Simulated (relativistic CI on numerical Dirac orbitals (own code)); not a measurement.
Sensitivity of the levels of Rg¹²⁺ to α and to the nuclear radius

Computed by Dirac-Coulomb-Breit CI, KLI orbitals optimised for each configuration, derivatives by finite differences, unscaled Slater integrals, QED left out (own radial code, finite nucleus).

CI space (outside the closed core [Xe] 4f14 5d10): 5f13 6s2 6p6, 5f14 6s2 6p5, 5f13 6s2 6p5 6d, 5f14 6s 6p6, 5f14 6s2 6p4 6d, 5f13 6s2 6p5 6f, 5f14 6s2 6p4 7s, 5f12 6s2 6p6 6d. Levels of other configurations are missing.

With x = (α/α₀)² − 1 an excitation energy changes as ω = ω₀ + qx; K = 2q/ω₀ is the relative enhancement. Terms are leading LS components, so labels can repeat. The field-shift factor is F = δν/δ⟨r²⟩ for the transition from the lowest level.

Lowest level 5f14 6s2 6p5 2P°_3/2.

```tsv
Level	ω₀ (cm⁻¹)	q (cm⁻¹)	K	F (GHz/fm²)
5f13 6s2 6p6 2F°_7/2	205326	-225900	-2.2	196
5f13 6s2 6p6 2F°_5/2	252075	-187200	-1.49	225
5f14 6s2 6p5 2P°_1/2	387432	729500	3.77	-1380
5f14 6s2 6p4 6d 4D_3/2	394056	19770	0.1	146
5f14 6s2 6p4 6d 4D_5/2	400173	23730	0.119	147
5f14 6s2 6p4 6d 4P_1/2	402277	24410	0.121	124
5f14 6s2 6p4 6d 4F_7/2	408724	21080	0.103	147
5f14 6s2 6p4 6d 2D_3/2	434324	22340	0.103	160
5f14 6s2 6p4 6d 2F_7/2	438781	54470	0.248	187
5f14 6s2 6p4 6d 4F_9/2	441151	54060	0.245	192
5f14 6s2 6p4 6d 2P_1/2	452981	69890	0.309	37.2
5f14 6s2 6p4 6d 2D_5/2	480823	53020	0.221	209
5f14 6s2 6p4 6d 2P_3/2	492321	39570	0.161	283
5f14 6s2 6p4 6d 2D_5/2	504994	51130	0.202	190
5f13 6s2 6p5 6d 4D_7/2	594772	-206900	-0.696	342
5f14 6s2 6p4 7s 4P_5/2	598304	-251000	-0.839	1690
5f13 6s2 6p5 6d 2G_7/2	606001	-202200	-0.667	342
5f13 6s2 6p5 6d 4G_9/2	608036	-203600	-0.67	344
5f13 6s2 6p5 6d 2P_3/2	608666	-214000	-0.703	724
5f13 6s2 6p5 6d 4D_5/2	610102	-216000	-0.708	878
5f13 6s2 6p5 6d 2H_11/2	614786	-205200	-0.668	343
5f13 6s2 6p5 6d 2F_5/2	615078	-208000	-0.676	544
5f13 6s2 6p5 6d 4D_7/2	616528	-202600	-0.657	342
```

At this charge transitions that keep the count of f electrons are usually good to a few per cent. Levels and lines within the n = 5 or 6 shells can be off by up to 10 % or somewhat more, and those that change n by about 2 %, since core polarisation is missing. Levels that differ in their count of f electrons can be misplaced by several ten thousand cm⁻¹, since the correlation energy of f electrons is missing or only estimated; rates across such gaps can be off by orders of magnitude.
